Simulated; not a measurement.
Neutral darmstadtium, 110 electrons, occupied as [Rn] 5f14 6d9 7d1 (a chosen configuration; the ground configuration is not known).

Method: scalar-relativistic Kohn-Sham, B86b exchange with PBE correlation, spin-polarised, spherical densities, finite nucleus; open shells are filled with parallel spins first (spin-orbit coupling, left out, can overturn this in heavy ions); Fermi nuclear charge, rms radius 6.05 fm (estimated from 0.836 A^(1/3) + 0.57 fm); computed with a radial shooting solver on a logarithmic mesh with Libxc functionals.

Energy parts (hartree):
| part | energy |
|---|---|
| total | -44676.3782 |
| kinetic | 58209.1238 |
| electron-nucleus | -118226.2274 |
| Hartree | 16002.2051 |
| exchange-correlation | -661.4797 |

Orbitals (lengths in bohr, moments of r in powers of bohr; r(max) is where P^2 peaks):
1s down: occ. 1; eigenvalue (hartree) -6722.804; r(max) 0.005536; <r> 0.01016; <r^2> 0.0001500
1s up: occ. 1; eigenvalue (hartree) -6722.804; r(max) 0.005536; <r> 0.01016; <r^2> 0.0001500
2s up: occ. 1; eigenvalue (hartree) -1356.272; r(max) 0.03555; <r> 0.04262; <r^2> 0.002185
2s down: occ. 1; eigenvalue (hartree) -1356.271; r(max) 0.03555; <r> 0.04262; <r^2> 0.002185
2p up: occ. 3; eigenvalue (hartree) -1032.461; r(max) 0.03264; <r> 0.04255; <r^2> 0.002232
2p down: occ. 3; eigenvalue (hartree) -1032.460; r(max) 0.03264; <r> 0.04255; <r^2> 0.002232
3s up: occ. 1; eigenvalue (hartree) -361.5540; r(max) 0.1026; <r> 0.1111; <r^2> 0.01418
3s down: occ. 1; eigenvalue (hartree) -361.5536; r(max) 0.1026; <r> 0.1111; <r^2> 0.01418
3p up: occ. 3; eigenvalue (hartree) -274.9160; r(max) 0.1106; <r> 0.1201; <r^2> 0.01679
3p down: occ. 3; eigenvalue (hartree) -274.9156; r(max) 0.1106; <r> 0.1201; <r^2> 0.01679
3d up: occ. 5; eigenvalue (hartree) -220.1820; r(max) 0.09151; <r> 0.1107; <r^2> 0.01431
3d down: occ. 5; eigenvalue (hartree) -220.1812; r(max) 0.09151; <r> 0.1107; <r^2> 0.01431
4s up: occ. 1; eigenvalue (hartree) -102.0919; r(max) 0.2274; <r> 0.2371; <r^2> 0.06345
4s down: occ. 1; eigenvalue (hartree) -102.0910; r(max) 0.2274; <r> 0.2371; <r^2> 0.06345
4p up: occ. 3; eigenvalue (hartree) -74.03481; r(max) 0.2531; <r> 0.2647; <r^2> 0.07952
4p down: occ. 3; eigenvalue (hartree) -74.03401; r(max) 0.2531; <r> 0.2647; <r^2> 0.07952
4d up: occ. 5; eigenvalue (hartree) -53.19534; r(max) 0.2558; <r> 0.2733; <r^2> 0.08578
4d down: occ. 5; eigenvalue (hartree) -53.19438; r(max) 0.2558; <r> 0.2733; <r^2> 0.08578
4f up: occ. 7; eigenvalue (hartree) -33.55084; r(max) 0.2160; <r> 0.2601; <r^2> 0.07802
4f down: occ. 7; eigenvalue (hartree) -33.54991; r(max) 0.2160; <r> 0.2601; <r^2> 0.07802
5s up: occ. 1; eigenvalue (hartree) -25.91378; r(max) 0.4546; <r> 0.4699; <r^2> 0.2469
5s down: occ. 1; eigenvalue (hartree) -25.91153; r(max) 0.4546; <r> 0.4699; <r^2> 0.2469
5p up: occ. 3; eigenvalue (hartree) -16.64036; r(max) 0.5186; <r> 0.5418; <r^2> 0.3294
5p down: occ. 3; eigenvalue (hartree) -16.63844; r(max) 0.5186; <r> 0.5419; <r^2> 0.3294
5d up: occ. 5; eigenvalue (hartree) -9.13141; r(max) 0.5714; <r> 0.6136; <r^2> 0.4264
5d down: occ. 5; eigenvalue (hartree) -9.12960; r(max) 0.5714; <r> 0.6136; <r^2> 0.4263
6s up: occ. 1; eigenvalue (hartree) -4.54397; r(max) 0.9111; <r> 0.9756; <r^2> 1.061
6s down: occ. 1; eigenvalue (hartree) -4.53562; r(max) 0.9106; <r> 0.9745; <r^2> 1.059
5f up: occ. 7; eigenvalue (hartree) -2.25140; r(max) 0.6394; <r> 0.7523; <r^2> 0.6617
5f down: occ. 7; eigenvalue (hartree) -2.24763; r(max) 0.6393; <r> 0.7515; <r^2> 0.6600
6p up: occ. 3; eigenvalue (hartree) -2.14840; r(max) 1.110; <r> 1.230; <r^2> 1.698
6p down: occ. 3; eigenvalue (hartree) -2.13226; r(max) 1.109; <r> 1.229; <r^2> 1.693
6d up: occ. 5; eigenvalue (hartree) -0.41504; r(max) 1.489; <r> 1.866; <r^2> 4.063
6d down: occ. 4; eigenvalue (hartree) -0.39429; r(max) 1.487; <r> 1.874; <r^2> 4.109
7d up: occ. 1; eigenvalue (hartree) -0.02978; r(max) 9.295; <r> 10.22; <r^2> 116.7

The highest occupied level is 7d up at -0.810 eV. The density falls to 0.001 e/bohr^3 at r = 4.11 bohr. The electron density at the nucleus is 3.363e+07 e/bohr^3 (large components only).

The calculation behind this took 0.53 s of wall time on one thread (processor not recorded).
